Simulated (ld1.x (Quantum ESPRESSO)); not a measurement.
**molybdenum PAW: all-electron and pseudo phase curves**

molybdenum (Mo), PAW, made with ld1.x (Quantum ESPRESSO) 7.5 (PBE, scalar-relativistic). Core [Kr], reference 4d4.5 5s0 5p0 (charge +1.5). Waves: 5s (bound, empty): rcut 1.95, rcutus 2.30 bohr; 5s channel at 0.35 Ry: rcut 1.95, rcutus 2.30 bohr; 5p (bound, empty): rcut 2.15, rcutus 2.90 bohr; 5p channel at 0.65 Ry: rcut 2.15, rcutus 2.90 bohr; 4d (bound): rcut 2.15, rcutus 2.40 bohr; 4d channel at 2.85 Ry: rcut 2.15, rcutus 2.40 bohr. Local part: all-electron potential smoothed inside 2.80 bohr (lloc = -1). Core correction: Bessel-smoothed model core inside 1.75 bohr. Augmentation charge: BESSEL, radius 2.25 bohr.

The phase is arctan(r·u′/u) with u = r·R(r), unwrapped; energies in Ry, scanned from -3 to 5 Ry. A pole is an energy at which the radial function vanishes at the test radius. The pseudo phase is shifted by a multiple of π to meet the all-electron one at the reference energy, and phase errors are pseudo minus all-electron; the curves can meet again beyond the range given. Levels narrower than the energy grid can be missing from the lists of poles.

```
channel  radius (bohr)  reference energy (Ry)  poles, all-electron  poles, pseudo  unbroken range about the reference energy with phases within 0.05 rad  phase error 1 Ry above the reference energy (rad)
      s           3.14                  -1.00                 0.30     0.30, 4.03                                                              below 2.2                                             -0.000
      p           3.14                  -0.67                 1.24     1.22, 2.52                                                              below 2.0                                             -0.000
      d           3.14                  -1.13          -0.93, 3.03    -0.93, 3.03                                                              below 0.5                                             +0.010
```

The ghost test of this file was not conclusive. Its overlap operator is not positive definite in a basis up to 400 Ry (lowest eigenvalue s -0.01), so the file is unfit for use: the generalised eigenproblem breaks down once the basis is large enough, and its test numbers describe a broken file.

Phases in the s channel:

| E (Ry) | all-electron | pseudo |
| --- | --- | --- |
| -3.00 | 1.313 | 1.313 |
| -2.76 | 1.290 | 1.290 |
| -2.52 | 1.260 | 1.259 |
| -2.28 | 1.219 | 1.218 |
| -2.04 | 1.158 | 1.158 |
| -1.80 | 1.061 | 1.061 |
| -1.56 | 0.881 | 0.881 |
| -1.32 | 0.481 | 0.481 |
| -1.08 | -0.327 | -0.327 |
| -0.84 | -0.975 | -0.975 |
| -0.60 | -1.258 | -1.258 |
| -0.36 | -1.398 | -1.398 |
| -0.12 | -1.481 | -1.481 |
| 0.12 | -1.537 | -1.537 |
| 0.36 | -1.580 | -1.580 |
| 0.60 | -1.615 | -1.615 |
| 0.84 | -1.647 | -1.648 |
| 1.08 | -1.679 | -1.680 |
| 1.32 | -1.712 | -1.713 |
| 1.56 | -1.748 | -1.753 |
| 1.80 | -1.793 | -1.803 |
| 2.04 | -1.852 | -1.876 |
| 2.28 | -1.938 | -2.000 |
| 2.52 | -2.078 | -2.248 |
| 2.76 | -2.349 | -3.168 |
| 3.00 | -2.916 | -4.070 |
| 3.24 | -3.668 | -4.405 |
| 3.48 | -4.105 | -4.550 |
| 3.72 | -4.313 | -4.635 |
| 3.96 | -4.426 | -4.697 |
| 4.20 | -4.497 | -4.750 |
| 4.44 | -4.545 | -4.803 |
| 4.68 | -4.581 | -4.864 |
| 4.92 | -4.609 | -4.948 |

Cost: the run behind this took 2.9 s (wall time) on one thread (processor not recorded).
